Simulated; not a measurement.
The numbers below are computed, except where a source is named.
The germanium ion Ge3+, configuration [Ar] 3d10 4s1. Level of theory: scalar-relativistic Kohn-Sham, r2SCAN, spin-polarised, spherical densities, finite nucleus; open shells are filled with parallel spins first; meta-GGA in the generalised Kohn-Sham scheme; Fermi nuclear charge, rms radius 4.0742 fm (a radial shooting solver on a logarithmic mesh with Libxc functionals).

Unscreened Slater integrals over Kohn-Sham orbitals (eV). They are taken over the spin-up orbitals.

F0(4s,4s): 13.262
F0(4s,3d): 16.679
G2(4s,3d): 1.7359
F0(4s,3p): 16.890
G1(4s,3p): 1.1361
F0(4s,3s): 16.945
G0(4s,3s): 0.82888
F0(3d,3d): 34.637
F2(3d,3d): 16.197
F4(3d,3d): 10.111
F0(3d,3p): 36.129
F2(3d,3p): 17.175
G1(3d,3p): 21.064
G3(3d,3p): 12.886
F0(3d,3s): 36.707
G2(3d,3s): 16.034
F0(3p,3p): 38.044
F2(3p,3p): 19.039
F0(3p,3s): 38.654
G1(3p,3s): 25.580
F0(3s,3s): 39.323

The run behind this took 0.17 s of wall time on one thread (processor not recorded).
